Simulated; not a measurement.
Values are calculated unless marked as measured or tabulated.
Ho, configuration [Xe] 4f11 6s1 6p1 (not the ground configuration).

Code: a radial shooting solver on a logarithmic mesh with Libxc functionals. Model: scalar-relativistic Kohn-Sham, PBE, spin-polarised, spherical densities, finite nucleus; open shells are filled with parallel spins first (spin-orbit coupling, left out, can overturn this in heavy ions); Fermi nuclear charge, rms radius 5.2022 fm.

Energy parts (hartree):
part                       energy
total                 -12615.1423
kinetic                13640.4722
electron-nucleus      -30910.6058
Hartree                 4925.2794
exchange-correlation    -270.2881

Orbitals (lengths in bohr, moments of r in powers of bohr; r(max) is where P^2 peaks; r(90%) holds 90 % of the orbital's charge):
orbital  occ.  eigenvalue (hartree)  r(90%)   <1/r>   r(max)
1s up       1             -2039.172  0.0376   76.04  0.01312
1s down     1             -2039.171  0.0376   76.04  0.01312
2s up       1             -341.1309   0.136   17.69  0.07462
2s down     1             -341.1296   0.136   17.69  0.07462
2p up       3             -302.2497   0.127   16.38  0.06061
2p down     3             -302.2487   0.127   16.38  0.06061
3s up       1             -76.24192   0.337   6.515   0.2113
3s down     1             -76.19706   0.337   6.518   0.2112
3p up       3             -64.35668   0.342   6.097   0.2077
3p down     3             -64.31190   0.342   6.099   0.2077
3d up       5             -49.26380   0.323   5.781   0.1696
3d down     5             -49.22959   0.323   5.783   0.1696
4s up       1             -15.13431   0.745   2.749   0.4838
4s down     1             -15.03726   0.745   2.749   0.4838
4p up       3             -11.22237   0.800   2.518   0.5055
4p down     3             -11.12654   0.800   2.517   0.5054
4d up       5              -5.93619   0.897   2.222   0.5229
4d down     5              -5.84157   0.898   2.220   0.5229
5s up       1              -1.92146    1.84   1.041    1.133
5s down     1              -1.87126    1.85   1.033    1.138
5p up       3              -1.01561    2.24  0.8623    1.296
5p down     3              -0.97682    2.25  0.8548    1.305
4f up       7              -0.19884    1.47   1.609   0.5232
6s up       1              -0.18265    5.78  0.3171    3.389
6s down     0              -0.14078    5.57  0.3283    3.308
4f down     4              -0.11535    1.54   1.584   0.5245
6p up       1              -0.07575    8.02  0.2304    4.495

The highest occupied level is 6p up at -2.061 eV. The configuration is held as typed, so some empty levels lie below it. Spin moment in Bohr magnetons: 5. The density falls to 0.001 e/bohr^3 at r = 5.30 bohr. The electron density at the nucleus is 8.473e+05 e/bohr^3 (large components only). The spin density at the nucleus is 31.71 e/bohr^3 (1s 0.08, 2s -0.52, 3s -8.74, 4s 1.97, 5s 7.64, 6s 31.27).

Timing: the calculation behind this took 0.3 s of wall time on one thread (processor not recorded).
